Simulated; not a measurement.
Reactions of `[SH][Ge][Cl]`.

Computed with an electronic-structure code on PBE0-D4/def2-TZVP structures; ΔE is electronic, products minus reactants. CBS: MP2 limit from def2 TZ/QZ plus the TZ coupled-cluster correction, frozen cores. This one scheme is used for every species. DFT in def2-TZVPP. B3LYP here is the variant with VWN-RPA as its local correlation; programs differ in this. Elements past krypton have def2 core potentials. For Br, Ge, In, Ta outer-core shells are correlated without core-valence functions, which leaves a few kJ/mol of doubt a bond. Scalar relativity is left out up to krypton. Each species was taken in one conformer, which may not be the lowest.

```
                                                                                         reaction  CCSD(T)/CBS(def2) (kJ/mol)
                                                      `[SH][Ge][Cl]` + HCl → `[Cl][Ge][Cl]` + H₂S                           ?
                                       `[SH][Ge][Cl]` + `CC(C)(C)O` → `CC(C)(C)[O][Ge][Cl]` + H₂S                           0
                                                       `[SH][Ge][Cl]` + H–F → `[F][Ge][SH]` + HCl                           ?
                `[SH][Ge][Cl]` + `C[CH2][In]([Cl])[Cl]` → `C[CH2][Ge][Cl]` + `[SH][In]([Cl])[Cl]`                          21
                    `[SH][Ge][Cl]` + `[Cl][In]([Br])[Br]` → `[SH][Ge][Br]` + `[Cl][In]([Cl])[Br]`                          11
                                                    `[SH][Ge][Cl]` + CH₃OH → `C[O][Ge][Cl]` + H₂S                          -4
`[SH][Ge][Cl]` + `[NH]=[Ta]([NH2])([NH2])[NH2]` → `[NH2][Ge][SH]` + `[NH]=[Ta]([NH2])([NH2])[Cl]`                         -49
                                                     `[SH][Ge][Cl]` + NH₃ → `[NH2][Ge][SH]` + HCl                           ?
                                         `[SH][Ge][Cl]` + `COB(S)Br` → `[Cl][Ge][Br]` + `COB(S)S`                         -18
                                                          `[SH][Ge][Cl]` + H₂ → `[SH][GeH]` + HCl                         108
```

Task: Fill in the missing values. (Estimate.)

Result: The calculation gave: `[SH][Ge][Cl]` + HCl → `[Cl][Ge][Cl]` + H₂S: -23.5 kJ/mol; `[SH][Ge][Cl]` + H–F → `[F][Ge][SH]` + HCl: +12.7 kJ/mol; `[SH][Ge][Cl]` + NH₃ → `[NH2][Ge][SH]` + HCl: +51.4 kJ/mol.

Largest T1 diagnostic: 0.018, for `[NH]=[Ta]([NH2])([NH2])[NH2]`.

Wall times of runs on species here (2 to 16 atoms): PBE0-D4/def2-TZVPP single point (25 runs), 0.05 to 12 s each on 2 to 4 threads, plus one NVIDIA H100 GPU for 2 of the runs; CCSD(T)/def2-TZVPP single point (25 runs), 0.1 s to 17 min each on 2 to 4 threads, plus one NVIDIA H100 GPU for 4 of the runs; PBE0-D4/def2-TZVP relaxation (25 runs), 0.15 to 47 s each on 2 to 4 threads, plus one NVIDIA H100 GPU for 4 of the runs; PBE0-D4/def2-TZVP vibrational analysis (23 runs), 0.15 s to 3.1 min each on 2 to 4 threads, plus one NVIDIA H100 GPU for 3 of the runs. They ran on various AMD EPYC, Arm Neoverse and Intel Xeon processors (where recorded). Some hosts and some GPUs were shared, so the times are rough. The program was a development build.
